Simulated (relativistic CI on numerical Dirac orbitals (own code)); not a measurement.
Inner-shell lines of Cf LXIV

Method of calculation: Dirac-Coulomb-Breit CI, KLI orbitals optimised for each configuration, QED by a radiative potential, valence Slater integrals scaled by 0.9 (own radial code, finite nucleus).

Configurations in the expansion (outside the closed core [Ar]): 3d¹⁰4s²4p⁵, 3d⁹4s²4p⁶, 3d⁹4s²4p⁵4f, 3d⁹4s²4p⁵5p, 3d⁹4s4p⁶4f, 3d⁹4s4p⁶5p, 3d¹⁰4s4p⁶. Levels of other configurations are missing.

The table holds the strongest lines. The upper levels have an inner-shell vacancy. Auger decay, open to those above the ionisation limit, is not computed, and radiative decays to configurations outside the model are missing too. Absolute energies can be off by a few tenths of a per cent, and at this charge the scaling can make term splittings too narrow, so close lines can change order. LS names give the leading component, which can be well under half, for lower levels too. Brackets number the levels in order of energy.

| λ (Å) | Upper | Lower | A (s⁻¹) | gA (s⁻¹) |
| --- | --- | --- | --- | --- |
| 3.51825 | 3d⁹4s²4p⁶ ²D5/2 [4] | 3d¹⁰4s²4p⁵ ²P°3/2 [1] | 1.91e+13 | 1.14e+14 |
| 2.95535 | 3d⁹4s²4p⁵4f ²D5/2 [46] | 3d¹⁰4s²4p⁵ ²P°3/2 [1] | 9.45e+14 | 5.67e+15 |
| 2.95443 | 3d⁹4s²4p⁵4f ²S1/2 [47] | 3d¹⁰4s²4p⁵ ²P°3/2 [1] | 9.54e+14 | 1.91e+15 |
| 2.95319 | 3d⁹4s²4p⁵4f ²P3/2 [48] | 3d¹⁰4s²4p⁵ ²P°3/2 [1] | 9.59e+14 | 3.84e+15 |
| 2.95313 | 3d⁹4s²4p⁵4f ²P1/2 [101] | 3d¹⁰4s²4p⁵ ²P°1/2 [2] | 9.85e+14 | 1.97e+15 |
| 2.953 | 3d⁹4s4p⁶4f ²P°3/2 [126] | 3d¹⁰4s4p⁶ ²S1/2 [3] | 9.60e+14 | 3.84e+15 |
| 2.95246 | 3d⁹4s4p⁶4f ²P°1/2 [127] | 3d¹⁰4s4p⁶ ²S1/2 [3] | 9.46e+14 | 1.89e+15 |
| 2.95238 | 3d⁹4s²4p⁵4f ²D3/2 [102] | 3d¹⁰4s²4p⁵ ²P°1/2 [2] | 9.53e+14 | 3.81e+15 |
| 2.81267 | 3d⁹4s²4p⁵4f ²S1/2 [62] | 3d¹⁰4s²4p⁵ ²P°3/2 [1] | 8.46e+14 | 1.69e+15 |
| 2.81212 | 3d⁹4s²4p⁵4f ²P3/2 [63] | 3d¹⁰4s²4p⁵ ²P°3/2 [1] | 4.44e+13 | 1.78e+14 |
| 2.81046 | 3d⁹4s²4p⁵4f ⁴P5/2 [67] | 3d¹⁰4s²4p⁵ ²P°3/2 [1] | 5.24e+13 | 3.15e+14 |
| 2.80998 | 3d⁹4s4p⁶4f ²P°3/2 [149] | 3d¹⁰4s4p⁶ ²S1/2 [3] | 4.23e+14 | 1.69e+15 |
| 2.80913 | 3d⁹4s²4p⁵4f ²D5/2 [68] | 3d¹⁰4s²4p⁵ ²P°3/2 [1] | 1.12e+15 | 6.75e+15 |
| 2.80884 | 3d⁹4s²4p⁵4f ²P3/2 [70] | 3d¹⁰4s²4p⁵ ²P°3/2 [1] | 9.72e+14 | 3.89e+15 |
| 2.80816 | 3d⁹4s4p⁶4f ²P°1/2 [151] | 3d¹⁰4s4p⁶ ²S1/2 [3] | 1.22e+15 | 2.45e+15 |
| 2.80734 | 3d⁹4s²4p⁵4f ²D3/2 [136] | 3d¹⁰4s²4p⁵ ²P°1/2 [2] | 1.21e+15 | 4.84e+15 |
| 2.80642 | 3d⁹4s²4p⁵4f ²P1/2 [71] | 3d¹⁰4s²4p⁵ ²P°3/2 [1] | 4.00e+14 | 8.00e+14 |
| 2.80528 | 3d⁹4s4p⁶4f ²P°3/2 [154] | 3d¹⁰4s4p⁶ ²S1/2 [3] | 7.92e+14 | 3.17e+15 |
| 2.80439 | 3d⁹4s²4p⁵4f ²P1/2 [139] | 3d¹⁰4s²4p⁵ ²P°1/2 [2] | 1.23e+15 | 2.47e+15 |
| 2.80329 | 3d⁹4s²4p⁵4f ²D3/2 [76] | 3d¹⁰4s²4p⁵ ²P°3/2 [1] | 2.02e+14 | 8.09e+14 |

The calculation behind this needed 0.68 s on one thread (processor not recorded).
